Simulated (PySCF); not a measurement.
Bond curve of CmSi

Set-up: Cm ANO-RCC-VDZP, Si ANO-RCC-VDZP; spin-free X2C with a Gaussian nucleus (PySCF 2.14). Energies in eV from Cm (5f7 6d1 7s2) + Si in their ground configurations at the same level. State: 2S+1 = 11, about 7.0 electrons in the 5f shell (Mulliken).

All columns are PBE0. A positive dipole means Cm(−)Si(+).

```
R (Å)  E (eV)  μ (D)  Mulliken charge on Cm (basis-dependent)  HOMO (eV)  LUMO (eV)  Mayer bond order   ⟨S²⟩
2.465  -2.295  -3.62                                     0.20      -4.55      -2.40              2.10  30.02
2.575  -2.551  -3.72                                     0.20      -4.63      -2.27              2.00  30.02
2.657  -2.640  -3.76                                     0.20      -4.68      -2.19              1.93  30.02
2.739  -2.665  -3.80                                     0.21      -4.72      -2.11              1.84  30.03
2.821  -2.640  -3.83                                     0.21      -4.75      -2.06              1.76  30.03
2.931  -2.553  -3.90                                     0.22      -4.79      -2.07              1.65  30.03
3.068  -2.389  -4.04                                     0.24      -4.84      -2.10              1.51  30.03
3.232  -2.149  -4.31                                     0.26      -4.87      -2.21              1.37  30.03
```

A fit through these points gives, at Re = 2.735 Å, μ = -3.80 D and dμ/dR = -0.371 D/Å; the reduced mass is 25.13 u.

How strong is the fundamental in the double-harmonic approximation, I = 42.26·(dμ/dR)²/μred km/mol?

I = 42.26·(-0.371)²/25.13 = 0.231 km/mol at PBE0.

These are scalar-relativistic numbers at best; spin–orbit coupling would shift them, the dissociation energy most. The state is the lowest single determinant that the PBE0 search found; with open d or f shells the true ground state can be another one.
